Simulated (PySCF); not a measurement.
A GIAO shielding run with PySCF 2.14.0 with density-fitted response routines (density fitting, non-relativistic, gas phase) on SMILES CC#CCN[Si@@H](N)F, C4H9FN2Si:

```
$ OMP_NUM_THREADS=1 python probes_run.py task.json out

{"job": {"kind": "nmr", "xc": "PBE0", "basis": "pcSseg-1"}, "charge": 0, "multiplicity": 1}
C      1.783703    -3.415011    -0.106634
C      1.405230    -2.025815    -0.252750
C      1.121352    -0.867859    -0.377604
C      0.713975     0.518367    -0.529131
N     -0.607044     0.740720     0.028811
Si    -1.155722     2.268024     0.560339
N     -2.637822     1.971426     1.366113
F      0.050804     2.825062     1.488435
H      2.745159    -3.488418     0.401270
H      1.033075    -3.943410     0.480751
H      1.864406    -3.887360    -1.085752
H      0.752268     0.781673    -1.598874
H      1.416663     1.163640     0.004535
H     -1.286088     0.094524    -0.342468
H     -1.359342     3.350599    -0.391366
H     -3.132394     2.753746     1.757724
H     -2.715222     1.172121     1.973248
```

Hardware: 1 thread of an Arm Neoverse N1, shared host. The job also computes population analyses, field gradients.

Q: How large is the calculation?

A: 70 electrons, 188 basis functions and 988 auxiliary functions.

Q: How long does it take, and how much memory does it need?

A: 68 s of wall time, with 14 SCF cycles and 5 response iterations; peak memory 0.84 GiB. Times on a shared host scatter by some tens of per cent.
